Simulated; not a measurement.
Species: Lv I. Configuration: [Rn] 5f14 6d10 7s2 7p3.75 7d0.25 (fractional occupations, a model configuration). All-electron calculation, Dirac Kohn-Sham, PBEsol, spin-unpolarised, spherical densities, finite nucleus; open shells are shared between the two j in proportion to 2j + 1; Fermi nuclear charge, rms radius 6.12 fm (estimated from 0.836 A^(1/3) + 0.57 fm). Program: a radial shooting solver on a logarithmic mesh with Libxc functionals.

Normalised radial functions P(r) = r R(r) (large component), r in bohr:

```
   r/bohr * 6d5/2, o 7p1/2 (the largest magnitude, 0.967, reaches the edge; | marks zero, & curves that meet)
 0.002381                             *o
 0.004202                             * o
 0.007415                             * o
  0.01309                             |* o
  0.02309                             | &
  0.04075                           o |    *
  0.07192                         o   |      *
   0.1269                           * |  o
   0.2222                    *        |o
   0.3921                       o     |           *
    0.692                           * |          o
    1.221  *                  o       |
    2.155        o       *            |
    3.803                     o     * |
    6.711                            o*
    11.84                             &
     20.9                             &
    36.88                             &
    65.09                             &
```

6d5/2: eigenvalue -25.021 eV, 3 radial nodes at r = 0.116, 0.291, 0.672 bohr, <r> = 1.45 bohr, 90 % of the charge inside 2.14 bohr. 7p1/2: eigenvalue -11.893 eV, 5 radial nodes at r = 0.0327, 0.101, 0.231, 0.482, 1.05 bohr, <r> = 2.32 bohr, 90 % of the charge inside 3.41 bohr.

The run behind this took 0.46 s of wall time on one thread (processor not recorded).
